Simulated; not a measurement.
I, 53 electrons, occupied as [Kr] 4d10 5s2 5p5.

All-electron calculation, scalar-relativistic Kohn-Sham, revPBE, spin-polarised, spherical densities, finite nucleus; open shells are filled with parallel spins first (spin-orbit coupling, left out, can overturn this in heavy ions); Fermi nuclear charge, rms radius 4.75 fm. Program: a radial shooting solver on a logarithmic mesh with Libxc functionals.

Energy parts (eV):
| part | energy |
|---|---|
| total | -193647.580 |
| kinetic | 203250.588 |
| electron-nucleus | -468539.876 |
| Hartree | 76574.192 |
| exchange-correlation | -4932.484 |

Orbitals (lengths in bohr, moments of r in powers of bohr; r(90%) holds 90 % of the orbital's charge):
orbital  occ.  eigenvalue (eV)      <r>  r(90%)
1s up       1        -32983.55  0.02722  0.0490
1s down     1        -32983.52  0.02722  0.0490
2s up       1        -5096.127   0.1172   0.181
2s down     1        -5096.114   0.1172   0.181
2p up       3        -4573.760   0.1025   0.167
2p down     3        -4573.735   0.1025   0.167
3s up       1        -1028.572   0.3140   0.461
3s down     1        -1028.546   0.3140   0.461
3p up       3        -859.2954   0.3121   0.468
3p down     3        -859.2659   0.3121   0.468
3d up       5        -605.8986   0.2886   0.453
3d down     5        -605.8703   0.2886   0.453
4s up       1        -180.5992   0.7400    1.07
4s down     1        -180.5404   0.7400    1.07
4p up       3        -127.5688   0.7920    1.16
4p down     3        -127.5101   0.7919    1.16
4d up       5         -50.2709   0.9218    1.41
4d down     5         -50.1757   0.9203    1.40
5s up       1         -17.6381    1.969    2.88
5s down     1         -16.9994    1.967    2.88
5p up       3          -7.3414    2.463    3.71
5p down     2          -6.6953    2.487    3.77

The highest occupied level is 5p down at -6.695 eV. The electron density at the nucleus is 2.572e+05 e/bohr^3 (large components only). The spin density at the nucleus is -0.7494 e/bohr^3 (1s -0.1424, 2s 0.0394, 3s 0.0282, 4s 0.1449, 5s -0.8195).

The calculation behind this needed 0.29 s of wall time on one thread (processor not recorded).
